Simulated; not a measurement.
Species: the curium ion Cm35+. Configuration: [Kr] 4d10 4f14 5s1. Calculated with a radial shooting solver on a logarithmic mesh with Libxc functionals: Dirac Kohn-Sham, relativistic LDA (MacDonald-Vosko exchange, VWN5 correlation), spin-unpolarised, spherical densities, finite nucleus; Fermi nuclear charge, rms radius 5.8153 fm.

Normalised radial functions P(r) = r R(r) (large component), r in bohr:

```
   r/bohr * 4d3/2 (the largest magnitude, 1.93, reaches the edge; | marks zero)
 0.001475                             *
 0.001921                             *
 0.002481                             *
  0.00323                             *
 0.004207                             *
 0.005434                             *
 0.007075                             *
  0.00914                             *
   0.0119                             |*
  0.01537                             |*
  0.02002                             | *
  0.02607                             |   *
  0.03367                             |      *
  0.04384                             |         *
  0.05664                             |             *
  0.07375                             |                *
  0.09526                             |               *
    0.124                             |        *
   0.1615                          *  |
   0.2086           *                 |
   0.2717  *                          |
   0.3509   *                         |
    0.457            *                |
   0.5903                     *       |
   0.7686                           * |
    1.001                             *
    1.293                             *
    1.684                             *
```

4d3/2: eigenvalue -1929.9 eV, 1 radial node at r = 0.152 bohr, <r> = 0.322 bohr, 90 % of the charge inside 0.474 bohr.

Run time: the calculation behind this needed 0.13 s on one thread (processor not recorded).
